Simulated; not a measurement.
Spin states of [Li(Me)]+, started from a rough parent molecule geometry. Each multiplicity (2, 4) was relaxed separately, from its own PBE0/def2-TZVP geometry; that of the doublet:

```xyz
5

Li    -1.3205    -0.7672    -1.1089
C      0.2629     0.1524     0.2206
H      0.6715    -0.7791     0.6013
H     -0.4164     0.7189     0.8511
H      0.8024     0.6749    -0.5641
```

Charge 1. Energies are electronic, without zero-point terms. Only these multiplicities were tried. The multiplicity alone is fixed; the spatial state is the one that the search reached.

Results with frozen-core CCSD(T)/def2-TZVP (unrestricted):

```json
[
 {"state": "doublet", "ΔE (kcal/mol)": "0.0", "<S²> of the reference": "0.76", "point group": "C3v", "bonding": "same bonds", "Hessian": "minimum"},
 {"state": "quartet", "ΔE (kcal/mol)": "113.6", "<S²> of the reference": "3.77", "point group": "Cs", "bonding": "complex of CH2Li + H (closest contact H···H 2.7 Å, total charge +1)", "Hessian": "minimum of the loosely bound pieces"}
]
```

- doublet: distances Li1–C2 2.294 Å.
- quartet: distances Li1–C2 2.268 Å.

Frozen core orbitals: 1, fewer than the noble-gas cores hold.
quartet: Which piece holds the charge and spin is not read from the run.
quartet: Distances between the pieces and their soft modes are only loosely converged.
